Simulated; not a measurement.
A made-up structure of C$_{2}$HOSi, doublet:

```xyz
5
angstrom
C -0.2829 0.4714 -0.1442
Si -1.6404 -0.5835 -0.7684
C 0.6527 -0.3444 0.3174
O 1.4389 -1.0935 0.7066
H 0.9119 -0.4627 1.3384
```

It is relaxed with PBE-D4/def2-SVP and then PBE0-D4/def2-TZVP. Atoms count as bonded within 1.22 times the sum of their covalent radii (H–H: 0.88 Å). The end point is not checked to be a true minimum.

Task: Does its bonding change? (A judgement: the text doesn't fix the answer.)

Result: The calculation gives: Yes. Formed: none; broken: C3–H5.

Where it ends: The first stage lowers the energy by 3.95 eV in 11 steps. It ends as C₂HOSi ([OH][C][C][Si]):
```
5
angstrom
C -0.5441 -0.2532 -0.3261
Si -2.0652 0.0239 -1.2024
C 0.4938 -0.4444 0.3036
O 1.6374 -0.6464 0.8554
H 1.5584 -0.6926 1.8192
```

Labels in which every atom is bracketed show which atoms are joined, not bond orders.

For scale, one of the runs: PBE0-D4/def2-TZVP relaxation, 136 basis functions, launched by `dft run in.yaml --threads 2 --pin off --events-out ev --progress --plain --max-ram 4352MiB`. The run took about 47 s on 2 CPU threads of an Intel Xeon 6975P-C (shared host).
